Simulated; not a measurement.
Isoelectronic series with 88 electrons, each ion in its NIST ground configuration. All-electron calculation, scalar-relativistic Kohn-Sham, r2SCAN, spin-unpolarised, spherical densities, finite nucleus; meta-GGA in the generalised Kohn-Sham scheme; Fermi nuclear charge, rms radius of each element as measured or else 0.836 A^(1/3) + 0.57 fm. Program: a radial shooting solver on a logarithmic mesh with Libxc functionals. Total energies (hartree) and mean radii <r> (bohr):

| ion | configuration | E (hartree) | 6s | 5d | 5p | 5s |
|---|---|---|---|---|---|---|
| Ra | [Rn] 7s2 | -24965.9348 | 1.685 | 0.9960 | 0.8264 | 0.7337 |
| Pa3+ | [Rn] 5f2 | -27192.4924 | 1.512 | 0.9071 | 0.7688 | 0.6840 |
| Pu6+ | [Hg] 5f3 6p5 | -29545.0110 | 1.350 | 0.8334 | 0.7188 | 0.6400 |
| Bk9+ | [Hg] 5f6 6p2 | -32030.9066 | 1.232 | 0.7774 | 0.6773 | 0.6019 |
| Fm12+ | [Hg] 5f6 6p2 | -34655.9586 | 1.120 | 0.7221 | 0.6371 | 0.5657 |
| Lr15+ | [Hg] 5f8 | -37427.4021 | 1.034 | 0.6789 | 0.6034 | 0.5339 |

Run times: 6 timed runs behind this took 0.14 to 0.16 s of wall time each (median 0.15 s), on one thread (processor not recorded).
